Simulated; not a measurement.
Species: Al+. Configuration: [Ne] 3s2. Method: non-relativistic Kohn-Sham, revPBE, spin-polarised, spherical densities, point nucleus; computed with a radial shooting solver on a logarithmic mesh with Libxc functionals.

Unscreened Slater integrals over Kohn-Sham orbitals (eV). They are taken over the spin-up orbitals.

integral     value
F0(3s,3s)   10.284
F0(3s,2p)   13.652
G1(3s,2p)  0.87885
F0(3s,2s)   13.599
G0(3s,2s)  0.69234
F0(3s,1s)   14.697
G0(3s,1s)  0.31498
F0(2p,2p)   41.640
F2(2p,2p)   18.978
F0(2p,2s)   40.263
G1(2p,2s)   24.122
F0(2p,1s)   59.103
G1(2p,1s)   7.6426
F0(2s,2s)   39.416
F0(2s,1s)   55.847
G0(2s,1s)   4.3733
F0(1s,1s)   212.59

Time and hardware: the run behind this needed 0.08 s of wall time on one thread (processor not recorded).
